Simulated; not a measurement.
The radium ion Ra73+, configuration [Ne] 3s2 3p3. Calculated with a radial shooting solver on a logarithmic mesh with Libxc functionals: scalar-relativistic Kohn-Sham, PBE, spin-polarised, spherical densities, finite nucleus; open shells are filled with parallel spins first (spin-orbit coupling, left out, can overturn this in heavy ions); Fermi nuclear charge, rms radius 5.7211 fm.

Normalised radial functions P(r) = r R(r), r in bohr:

```
   r/bohr * 2p down, o 3p up (the largest magnitude, 4.1, reaches the edge; | marks zero, & curves that meet)
0.0006317                             &
0.0007065                             &
 0.000784                             &
0.0008769                             &
 0.000973                             &
  0.00108                             &
 0.001208                             &
  0.00134                             &
 0.001487                             &
 0.001663                             o*
 0.001845                             o*
 0.002064                             o*
  0.00229                             o*
 0.002541                             |&
 0.002842                             |&
 0.003154                             |&
   0.0035                             |o*
 0.003914                             |o*
 0.004343                             |o*
 0.004858                             | o*
  0.00539                             | o*
 0.005981                             | o *
  0.00669                             |  o*
 0.007423                             |  o *
 0.008303                             |  o  *
 0.009213                             |   o  *
  0.01022                             |    o  *
  0.01143                             |    o   *
  0.01269                             |     o    *
  0.01408                             |      o    *
  0.01575                             |       o     *
  0.01747                             |       o       *
  0.01954                             |        o       *
  0.02169                             |         o        *
  0.02406                             |          o         *
  0.02691                             |          o           *
  0.02986                             |           o           *
  0.03314                             |           o             *
  0.03706                             |          o               *
  0.04113                             |          o               *
    0.046                             |        o                 *
  0.05104                             |      o                  *
  0.05664                             |    o                   *
  0.06335                             | o                    *
  0.07029                           o |                    *
  0.07862                       o     |                 *
  0.08724                    o        |               *
   0.0968                o            |            *
   0.1083             o               |         *
   0.1201           o                 |      *
   0.1333          o                  |    *
   0.1491          o                  |  *
   0.1654           o                 | *
   0.1851              o              |*
   0.2053                o            |*
   0.2278                   o         *
   0.2548                      o      *
   0.2828                        o    *
   0.3138                          o  *
   0.3509                            o*
   0.3894                            o*
   0.4356                             &
   0.4833                             &
```

2p down: eigenvalue -22494 eV, 0 radial nodes, <r> = 0.0557 bohr, 90 % of the charge inside 0.0907 bohr. 3p up: eigenvalue -9381.4 eV, 1 radial node at r = 0.0668 bohr, <r> = 0.148 bohr, 90 % of the charge inside 0.219 bohr.

Timing: the calculation behind this took 0.16 s of wall time on one thread (processor not recorded).
